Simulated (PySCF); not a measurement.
Species: octacarbon chain, C₈ (triplet state).
Bonds: C1–C2 (double), C2–C3 (double), C3–C4 (double), C4–C5 (double), C5–C6 (double), C6–C7 (double), C7–C8 (double).

Method used: PBE0-D3(BJ)/def2-SVP geometry optimisation, gas phase (PySCF 2.14.0).

Task: Give the optimised bond lengths and angles.

Result: 
```tsv
bond	length (pm)	order
C1=C2, C7=C8	130.2	double
C2=C3, C6=C7	129.4	double
C3=C4, C5=C6	128.1	double
C4=C5	128.7	double
```

Bonds in one row agree within 1 pm and their mean is given. Orders are formal, as drawn. A selection of angles:
```tsv
angle	degrees
C1–C2–C3	179.8
C2–C3–C4	179.9
C3–C4–C5	179.8
```

The 7 C–C bonds span 1.281 Å (C5=C6, drawn double) to 1.302 Å (C7=C8, drawn double), a spread of 0.021 Å.

Point group: D∞h (every atom within 0.08 Å of its image). Not checked by PBE0-D3(BJ)/def2-SVP frequencies. ⟨S²⟩ = 2.090 (exact for a triplet: 2.00).

Time and hardware: the PBE0-D3(BJ)/def2-SVP geometry optimisation behind this (8 atoms in its input) needed 52 s on one thread of Arm Neoverse V1, with a peak memory of 0.43 GiB. The host was shared, so the time is rough.
